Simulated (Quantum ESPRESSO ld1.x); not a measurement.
Question: These are the eigenvalues of the occupied orbitals of an atom or ion with whole-number occupations (eV). Method: scalar-relativistic Kohn-Sham, LDA (Slater exchange, Perdew-Zunger correlation), spin-polarised, spherical densities, point nucleus; computed with ld1.x of Quantum ESPRESSO 7.5.

orbital  eigenvalue
1s down     -139289
1s up       -139289
2s up      -26815.5
2s down    -26815.5
2p up      -21610.9
2p down    -21610.9
3s up      -6935.07
3s down    -6934.68
3p up      -5516.65
3p down    -5516.24
3d up      -4432.94
3d down    -4432.61
4s up      -1849.31
4s down    -1849.03
4p up      -1388.04
4p down    -1387.77
4d up      -975.656
4d down    -975.364
4f up      -555.635
4f down    -555.229
5s up      -434.940
5s down    -433.753
5p up      -287.272
5p down    -285.813
5d up      -146.795
5d down    -145.144
6s up      -73.7999
6s down    -72.3834
6p up      -39.8286
6p down    -38.8296
5f up      -19.9780
5f down    -18.4436

Which element is it, and in what charge state? The configuration may be excited. Open shells, if any, are filled with parallel spins first.

Answer: Z = 99, einsteinium, charge +2: Es2+ in [Rn] 5f11. The list shows which subshells hold electrons but not how many an open one holds; the 1s level, -5118.8 hartree, gives Z - s = 101.2 by -(Z - s)^2/2, which with screening and relativity narrows Z to a few neighbours, and the depths of the outer levels then fix element, charge and occupations together.

The run behind this took 1.1 s (wall time) on one thread (processor not recorded).
